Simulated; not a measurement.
Reaction (formal hydrolysis of a B–C bond): `CB[SiH2][AlH2]` + H₂O → `OB[SiH2][AlH2]` + CH₄

Computed with an electronic-structure code on PBE0-D4/def2-TZVP structures; ΔE is electronic, products minus reactants. CBS: MP2 limit from def2 TZ/QZ plus the TZ coupled-cluster correction, frozen cores. This one scheme is used for every species. Functionals use def2-TZVPP. One conformer a species, not always the lowest.

CCSD(T)/CBS gives -1.36 eV.

**Question.** Another level gave -1.39 eV. Which?
A. revPBE-D4/def2-TZVPP
B. BHLYP/def2-TZVPP
C. SCS-MP2/def2-TZVPP
D. r2SCAN0-D4/def2-TZVPP

**Answer.** D. r2SCAN0-D4 -1.39, BHLYP -1.49, SCS-MP2/def2-TZVPP -1.45, revPBE-D4 -1.34 eV.

Largest T1 diagnostic among the species: 0.015.

In def2-TZVPP, CCSD(T) changes the Hartree–Fock value by +0.10 eV (the triples alone add +0.00 eV) and MP2 changes it by +0.11 eV. At CCSD(T), def2-SVP lies −0.30 eV from the extrapolated value and def2-TZVPP −0.05 eV. The D4 term adds +0.05 eV with B3LYP and +0.03 eV with PBE0; it sums over pairs of atoms, weighted by their polarisabilities, and B3LYP, whose exchange is more repulsive, gets the larger term.

B3LYP here is the variant with VWN-RPA as its local correlation; programs differ in this.

CCSD(T)/CBS has its own doubt, a few kJ/mol and more with outer-core shells, so smaller differences from it don't rank the levels.

Wall-clock times of runs on species here (3 to 12 atoms): revPBE-D4/def2-TZVPP single point (4 runs), 0.2 to 3.5 s each; PBE0-D4/def2-TZVP vibrational analysis (4 runs), 0.8 s to 4.4 min each. They ran on 2 threads of AMD EPYC 9B45 or Arm Neoverse V1 (where recorded). Some hosts were shared with other jobs. The program was a development build.
